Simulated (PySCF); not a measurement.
**A parent and its derivatives**

Method used: PySCF 2.14.0, density-fitted response routines, TDDFT B3LYP/def2-SVPD, vertical, gas phase, core orbitals frozen in the response. Geometries: PBE0-D3(BJ)/def2-SVP; one conformer of each isolated species. Triplets are in the Tamm–Dancoff approximation. Relativistic effects are left out although some hold elements past zinc.

Parent: Cu(AsH3)Cl (`[Cl][Cu]<-[AsH3]`), with lowest singlet excitation energy 4.59 eV, S1–T1 gap 0.17 eV, HOMO energy -6.88 eV, lowest triplet energy 4.42 eV. Its spectrum: 270 nm (f 0.000); 268 nm (f 0.000 summed over 2 states); 262 nm (f 0.002 summed over 2 states); 254 nm (f 0.070); 251 nm (f 0.064 summed over 2 states).

Shifts from the parent:

| change | SMILES | Δ S1 (eV) | Δ S1−T1 (eV) | Δ HOMO (eV) | Δ T1 (eV) |
| --- | --- | --- | --- | --- | --- |
| anion: Cl to Me | [CH3][Cu]<-[AsH3] | -0.79 | +0.13 | +1.25 | -0.91 |
| anion: Cl to N(SiH3)2 | [SiH3][N]([SiH3])[Cu]<-[AsH3] | -0.77 | -0.05 | +0.94 | -0.73 |
| anion: Cl to SMe | C[S][Cu]<-[AsH3] | -1.55 | -0.12 | +1.72 | -1.44 |

Predict the same shifts for this change: anion: Cl to NCS (`S=C=[N][Cu]<-[AsH3]`).

Δ lowest singlet excitation energy -1.17 eV, Δ S1–T1 gap -0.07 eV, Δ HOMO energy +1.14 eV, Δ lowest triplet energy -1.10 eV. Spectrum: 363 nm (f 0.000); 360 nm (f 0.000 summed over 2 states); 335 nm (f 0.005); 335 nm (f 0.001); 327 nm (f 0.287). S1 falls most with anion: Cl to SMe (-1.55 eV); all changes lower it. S1 is simply the lowest singlet of each species and needn't be the same kind of state throughout. Over these 4 changes the shifts of S1 and of the HOMO–LUMO gap correlate with r = 0.98.

Time and hardware: 5 timed runs behind this (TDDFT B3LYP/def2-SVPD; inputs of 6 to 14 atoms) needed 11 to 52 s of wall time each (median 33 s), on one thread of Arm Neoverse V1 or Arm Neoverse V2 (where recorded). Some hosts were shared with other jobs.
